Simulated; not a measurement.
The numbers below are computed, except where a source is named.
Lv, 116 electrons, occupied as [Rn] 5f14 6d10 7s1.75 7p4.25 (fractional occupations, a model configuration). Level of theory: scalar-relativistic Kohn-Sham, MS2 meta-GGA, spin-polarised, spherical densities, finite nucleus; open shells are filled with parallel spins first (spin-orbit coupling, left out, can overturn this in heavy ions); meta-GGA in the generalised Kohn-Sham scheme; Fermi nuclear charge, rms radius 6.12 fm (estimated from 0.836 A^(1/3) + 0.57 fm) (a radial shooting solver on a logarithmic mesh with Libxc functionals).

Radial electron density D(r) = 4 pi r^2 rho(r):

```
   r/bohr * D(r) (the largest magnitude, 246, reaches the edge; | marks zero)
0.0009642 |                 *
 0.001328 |                       *
 0.001829 |                             *
 0.002498 |                                   *
  0.00344 |                                        *
 0.004738 |                                         *
 0.006524 |                                       *
 0.008985 |                                   *
  0.01237 |                                  *
  0.01704 |                                        *
  0.02347 |                                                   *
  0.03232 |                                                     *
   0.0445 |                                            *
  0.06129 |                                             *
  0.08372 |                                                      *
   0.1153 |                                            *
   0.1588 |                                      *
   0.2187 |                                         *
   0.3011 |                       *
   0.4147 |                 *
   0.5711 |               *
   0.7865 |        *
    1.083 |    *
    1.492 |  *
    2.038 |*
    2.806 |*
    3.864 *
    5.322 *
    7.329 *
    10.09 *
```

D(r) has 5 maxima, at r = 0.00463, 0.0291, 0.0858, 0.202, 0.460 bohr, and minima at 0.0113, 0.0522, 0.147, 0.377 bohr, inside which lie 1.76, 10.44, 30.31, 62.67 electrons.

Run time: the calculation behind this took 0.34 s of wall time on one thread (processor not recorded).
